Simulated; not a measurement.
The table gives one normalised radial function P(r) = r R(r) of At2+ in [Hg] 6p(up 1.5, down 1.5) (r in bohr). Calculated with a radial shooting solver on a logarithmic mesh with Libxc functionals: scalar-relativistic Kohn-Sham, SCAN, spin-polarised, spherical densities, finite nucleus; meta-GGA in the generalised Kohn-Sham scheme; Fermi nuclear charge, rms radius 5.5391 fm.

r               P
0.0009247   0.0413
0.001076    0.0458
0.001253    0.0507
0.001447    0.0556
0.001685    0.0611
0.001961    0.0668
0.002283    0.0727
0.002637    0.0783
0.00307     0.0841
0.003574    0.0895
0.004161    0.0941
0.004805    0.0975
0.005594    0.0995
0.006512    0.0994
0.007581    0.0965
0.008755    0.0904
0.01019     0.0800
0.01187     0.0647
0.01381     0.0441
0.01595     0.0196
0.01857    -0.0110
0.02162    -0.0451
0.02517    -0.0804
0.02907    -0.1118
0.03384    -0.1380
0.0394     -0.1514
0.04586    -0.1464
0.05297    -0.1206
0.06166    -0.0694
0.07178     0.0028
0.08357     0.0855
0.09651     0.1581
0.1124      0.2079
0.1308      0.2090
0.1523      0.1491
0.1759      0.0400
0.2047     -0.1059
0.2383     -0.2372
0.2775     -0.3029
0.3204     -0.2700
0.373      -0.1298
0.4343      0.0834
0.5056      0.3021
0.5839      0.4372
0.6797      0.4434
0.7913      0.2909
0.9212      0.0197
1.064      -0.2843
1.239      -0.5867
1.442      -0.7965
1.679      -0.8679
1.939      -0.8200
2.257      -0.6826
2.627      -0.5039
3.058      -0.3261
3.532      -0.1909
4.112      -0.0941
4.787      -0.0384
5.573      -0.0128
6.436      -0.0037
7.493      -0.0008

Which n and l does it have? It may be an empty orbital.

Answer. n = 6, l = 0: the number of nodes gives n - l - 1 = 5, the rise at small r (about r^(l+1), flatter next to the nucleus through relativity) gives l, and the extent must fit the shell. The curve is that of 6s. 6s: eigenvalue -37.578 eV, 5 radial nodes at r = 0.0176, 0.0714, 0.184, 0.411, 0.930 bohr, <r> = 1.89 bohr, 90 % of the charge inside 2.71 bohr.

The calculation behind this took 0.32 s of wall time on one thread (processor not recorded).
